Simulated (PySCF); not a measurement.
C$_{5}$H$_{13}$AlO (SMILES CC(C)[O][Al]([CH3])[CH3]), singlet, geometry from GFN2-xTB (such geometries of metal compounds can be far from the true shape); HF/STO-3G (PySCF).

This input is right and runs as meant.

The PySCF input:
```python
from pyscf import gto, scf

mol = gto.Mole()
mol.atom = '''
    Al   -0.09792000    0.50141924    1.18315613
    C    -0.80551154   -0.68509344    2.63031368
    H    -1.70087429   -1.22275385    2.30551218
    H    -1.06728339   -0.13809615    3.53712470
    H    -0.07732687   -1.45061954    2.91301206
    C     0.16092902    2.47864507    1.34635718
    H     1.20598460    2.76089778    1.18984149
    H    -0.13549367    2.86543267    2.32241152
    H    -0.41657519    3.02219174    0.59309319
    O     0.32197567   -0.20914425   -0.24662367
    C     0.57727883   -0.78671879   -1.48968187
    C     0.40900217    0.25571812   -2.59394843
    C    -0.35434283   -1.97690219   -1.71322839
    H     1.61882108   -1.14356193   -1.49146852
    H    -0.61791606    0.61489941   -2.60174635
    H     0.64587025   -0.17546140   -3.56314641
    H     1.06893275    1.09920765   -2.40620809
    H    -0.22974159   -2.69695160   -0.90810866
    H    -1.38727974   -1.63525927   -1.71514579
    H    -0.13409727   -2.45911436   -2.66208438
'''
mol.basis = 'sto-3g'
mol.verbose = 5
mol.build()

mf = scf.RHF(mol)
mf.kernel()
```

It converges to -507.53798 Eh.

Edit:
```diff
 mol.basis = 'sto-3g'
+mol.max_memory = 4
 mol.build()
```

**Question.** What happens when this is run?

**Answer.** max_memory was typed in GB, but PySCF reads MB. The program accepts it and gives the same energy as the correct input, -507.53798 Eh, so here the slip leaves the result unchanged, but the run takes several times longer (roughly 5 s against 1 s, on shared cores).

Edit:
```diff
-    H    -1.06728339   -0.13809615    3.53712470
+H    -1.06728339   -0.13809615
```

**Question.** What does the program do after this edit?

**Answer.** The z coordinate of atom 4 was lost. The program stops before any SCF cycle: `ValueError: Coordinates error in H    -1.06728339   -0.13809615`.

Edit:
```diff
-    H    -1.06728339   -0.13809615    3.53712470
+Hh    -1.06728339   -0.13809615    3.53712470
```

**Question.** What does the program do after this edit?

**Answer.** The element symbol of atom 4 was typed as Hh. The program stops before any SCF cycle: `RuntimeError: Unsupported atom symbol HH`.
